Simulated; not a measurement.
Species: Pu30+. Configuration: [Kr] 4d10 4f14 5s1 5p3 (not the ground configuration). Method: scalar-relativistic Kohn-Sham, SCAN, spin-unpolarised, spherical densities, finite nucleus; meta-GGA in the generalised Kohn-Sham scheme; Fermi nuclear charge, rms radius 5.8948 fm; computed with a radial shooting solver on a logarithmic mesh with Libxc functionals.

Normalised radial functions P(r) = r R(r), r in bohr:

r	3d	4f	5p
0.002236	0.0010	0.0000	0.0243
0.003309	0.0027	0.0000	0.0447
0.004897	0.0075	0.0000	0.0807
0.007247	0.0208	0.0001	0.1413
0.01073	0.0562	0.0006	0.2349
0.01587	0.1462	0.0023	0.3575
0.02349	0.3569	0.0090	0.4662
0.03477	0.7914	0.0326	0.4480
0.05145	1.5227	0.1074	0.1504
0.07614	2.3930	0.3086	-0.3959
0.1127	2.8185	0.7339	-0.6527
0.1668	2.2133	1.3572	0.0346
0.2468	0.9908	1.8154	0.9215
0.3653	0.2057	1.6092	0.2084
0.5406	0.0145	0.8395	-1.3496
0.8	0.0002	0.2084	-1.2150
1.184	0.0000	0.0167	-0.2670
1.752	0.0000	0.0002	-0.0109

3d: eigenvalue -4668.4 eV, 0 radial nodes, <r> = 0.134 bohr, 90 % of the charge inside 0.208 bohr. 4f: eigenvalue -1234.7 eV, 0 radial nodes, <r> = 0.329 bohr, 90 % of the charge inside 0.503 bohr. 5p: eigenvalue -955.44 eV, 3 radial nodes at r = 0.0579, 0.165, 0.384 bohr, <r> = 0.643 bohr, 90 % of the charge inside 0.898 bohr.

Time and hardware: the run behind this took 0.17 s of wall time on one thread (processor not recorded).
